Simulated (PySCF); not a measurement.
Ranking problems on computed properties.

Species are written as SMILES; each is one conformer at its optimised geometry, gas phase (atoms past krypton carry core potentials, spin–orbit coupling is left out). Electronic properties by PySCF.

Dipoles, sizes and rotational constants follow the conformer. The torsions of the flexible species, by atom-mapped SMILES:
- `[CH2:1]=[CH:2][CH2:3][C:4]#[C:5][CH2:6][C:7]#[C:8][GeH3:9]`: C1–C2–C3–C4 125°
- `[CH:1]#[C:2][C:3]1=[C:4]([CH2:5][CH3:6])[CH:7]=[CH:8][GeH2:9]1`: C3–C4–C5–C6 -101°
- `[NH2:1][SiH2:2][CH:3]([F:4])[F:5]`: N1–Si2–C3–F4 57°, H–N1–Si2–C3 158°, H–N1–Si2–C3 -59°

Task: Rank by lowest triplet excitation (Tamm–Dancoff), lowest first (TDA B3LYP/def2-SVPD at PBE0-D3(BJ)/def2-SVP geometries).
A. `N[SiH2]C(F)F`
B. `C=CCC#CCC#[C][GeH3]`
C. `C#C[C]1=C(CC)C=[CH][GeH2]1`
D. `[O+]#[C-]->[Ni](<-[AsH3])(<-[AsH3])<-[AsH3]`

Result: C (2.29 eV), D (3.33 eV), B (4.44 eV), A (5.83 eV).

Task: By how much do the two ends of that ranking differ?

Result: By 3.54 eV, between `N[SiH2]C(F)F` and `C#C[C]1=C(CC)C=[CH][GeH2]1`.

Task: Rank by HOMO energy, highest first (B3LYP/def2-SVPD at PBE0-D3(BJ)/def2-SVP geometries).
A. `[CH3][Sb]([CH3])([CH3])->[Al]([F])([F])[F]` (C3H9AlF3Sb)
B. `N[SiH2]C(F)F` (CH5F2NSi)
C. `BC#C` (C2H3B)
D. `[O+]#[C-]->[Ni](<-[AsH3])(<-[AsH3])<-[AsH3]` (CH9As3NiO)
E. `C#C[C]1=C(CC)C=[CH][GeH2]1` (C8H10Ge)

Result: D (-5.76 eV), E (-6.11 eV), B (-7.55 eV), C (-7.86 eV), A (-8.04 eV).

Task: Give the two extremes of that set in hartree.

Result: `[CH3][Sb]([CH3])([CH3])->[Al]([F])([F])[F]`: -0.295 Eh; `[O+]#[C-]->[Ni](<-[AsH3])(<-[AsH3])<-[AsH3]`: -0.212 Eh.

Task: Rank by static isotropic polarisability, lowest first (B3LYP/def2-SVPD at PBE0-D3(BJ)/def2-SVP geometries).
A. `C#C[C]1=C(CC)C=[CH][GeH2]1` (C8H10Ge)
B. `[O+]#[C-]->[Ni](<-[AsH3])(<-[AsH3])<-[AsH3]` (CH9As3NiO)
C. `[CH3][Sb]([CH3])([CH3])->[Al]([F])([F])[F]` (C3H9AlF3Sb)
D. `N[SiH2]C(F)F` (CH5F2NSi)
E. `BC#C` (C2H3B)
F. `C=CCC#CCC#[C][GeH3]` (C8H10Ge)

Result: E (39.2 au), D (50.8 au), C (101.4 au), A (129.8 au), F (132.0 au), B (153.4 au).

Task: Rank by vertical ionisation energy, lowest first (ΔSCF B3LYP/def2-SVPD at PBE0-D3(BJ)/def2-SVP geometries).
A. `BC#C` (C2H3B)
B. `C#C[C]1=C(CC)C=[CH][GeH2]1` (C8H10Ge)
C. `C(#CCC=C)CC#[C][GeH3]` (C8H10Ge)
D. `N[SiH2]C(F)F` (CH5F2NSi)

Result: B (7.91 eV), C (8.82 eV), D (9.94 eV), A (10.50 eV).

Task: Give the two extremes of that set in kJ/mol.

Result: `C#C[C]1=C(CC)C=[CH][GeH2]1`: 763 kJ/mol; `BC#C` (C2H3B): 1014 kJ/mol.

Task: Rank by electronic spatial extent ⟨r²⟩ about the centre of nuclear charge, lowest first (B3LYP/def2-SVPD at PBE0-D3(BJ)/def2-SVP geometries).
A. `BC#C` (C2H3B)
B. `C=CCC#CCC#[C][GeH3]` (C8H10Ge)
C. `C#C[C]1=C(CC)C=[CH][GeH2]1` (C8H10Ge)
D. `[O+]#[C-]->[Ni](<-[AsH3])(<-[AsH3])<-[AsH3]` (CH9As3NiO)
E. `N[SiH2]C(F)F` (CH5F2NSi)

Result: A (171 bohr²), E (585 bohr²), C (1782 bohr²), D (2575 bohr²), B (4468 bohr²).

Task: Rank by smallest rotational constant, lowest first (PBE0-D3(BJ)/def2-SVP).
A. `BC#C` (C2H3B)
B. `CCC#[O+]` ([C3H5O]+)
C. `C#C[C]1=C(CC)C=[CH][GeH2]1` (C8H10Ge)
D. `[O+]#[C-]->[Ni](<-[AsH3])(<-[AsH3])<-[AsH3]` (CH9As3NiO)
E. `[O-]C1CC1` ([C3H5O]-)
F. `N[SiH2]C(F)F` (CH5F2NSi)
G. `C=CCC#CCC#[C][GeH3]` (C8H10Ge)
H. `[O]=[Ga]` (GaO) [radical]

Result: G (0.219 GHz), D (0.470 GHz), C (0.629 GHz), F (2.016 GHz), B (4.141 GHz), E (6.102 GHz), A (8.560 GHz), H (13.363 GHz).

Wall-clock times: PBE0-D3(BJ)/def2-SVP geometry optimisation (8 runs, 2 to 19 atoms), 3 s to 9 min each; TDDFT B3LYP/def2-SVPD (6 runs, 6 to 19 atoms), 9.1 s to 7.4 min each. They ran on one thread of various AMD EPYC and Arm Neoverse processors (where recorded). This isn't a like-for-like benchmark. Some hosts were shared with other jobs.
